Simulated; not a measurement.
`[CH3][Al]([NH2])[SH]` + HCl → `[CH3][Al]([SH])[Cl]` + NH₃  (ligand exchange at the Al–N bond)

Computed with an electronic-structure code on PBE0-D4/def2-TZVP structures; ΔE is electronic, products minus reactants. CCSD(T)/CBS is the MP2 limit (def2-TZVPP, def2-QZVPP) plus CCSD(T) − MP2 in def2-TZVPP, frozen cores. This one scheme is used for every species. DFT in def2-TZVPP. Each species was taken in one conformer, which may not be the lowest.

`[CH3][Al]([NH2])[SH]`:

```xyz
10

C    -0.845    1.239    0.879
Al    0.278    0.018   -0.133
N    -0.206   -1.647   -0.472
S     2.213    0.725   -0.892
H    -1.216    2.047    0.242
H    -0.286    1.707    1.694
H    -1.711    0.734    1.314
H    -1.074   -2.054   -0.162
H     0.326   -2.324   -0.993
H     2.520   -0.445   -1.477
```

HCl:

Z-matrix (Å, degrees):
```
Cl
H 1 1.279
```

`[CH3][Al]([SH])[Cl]`:

```xyz
8

C    -1.025   -0.177    0.934
Al    0.523    0.007   -0.208
S     0.362    0.669   -2.275
Cl    2.451   -0.430    0.506
H    -0.927    0.456    1.821
H    -1.947    0.098    0.417
H    -1.123   -1.208    1.286
H     1.687    0.585   -2.482
```

NH₃:

```xyz
4

N     0.110   -0.015    0.259
H    -0.892    0.134    0.283
H     0.510    0.746   -0.276
H     0.272   -0.865   -0.266
```

```csv
level,ΔE (kcal/mol),difference from CCSD(T)/CBS
r2SCAN-D4,-19.4,-0.6
B97M-V,-19.9,-1.1
r2SCAN0-D4,-19.8,-1.0
ωB97X-V,-18.9,-0.1
r2SCAN0,-19.8,-1.0
SCS-MP2/def2-TZVPP,-18.4,0.4
CCSD(T)/def2-TZVPP,-18.2,0.6
SCS-MP2/def2-QZVPP,-18.8,0.0
HF/CBS(def2),-20.0,-1.2
CCSD/CBS(def2),-18.8,0.0
CCSD(T)/CBS,-18.8,0
```

Largest T1 diagnostic among the species: 0.010.

In def2-TZVPP, CCSD(T) changes the Hartree–Fock value by +2.1 kcal/mol (the triples alone add −0.0 kcal/mol) and MP2 changes it by +1.4 kcal/mol. From BLYP to BHLYP (50 % exact exchange), in def2-TZVPP and without D4, ΔE moves by −0.9 kcal/mol.

CCSD(T)/CBS has its own doubt, a few kJ/mol and more with outer-core shells, so smaller differences from it don't rank the levels.

Wall-clock times of runs on species here (2 to 10 atoms): PBE0-D4/def2-TZVPP single point (4 runs), 0.2 to 4.9 s each; r2SCAN-D4/def2-TZVPP single point (4 runs), 0.6 to 8 s each; B97M-V/def2-TZVPP single point (4 runs), 0.7 to 12 s each; wB97X-V/def2-TZVPP single point (4 runs), 0.6 to 12 s each; MP2/def2-QZVPP single point, 20 s; PBE0-D4/def2-TZVP vibrational analysis (4 runs), 1.5 s to 3.5 min each. They ran on 2 threads of AMD EPYC 7R13 (where recorded). Some hosts were shared, and the program was a development build.
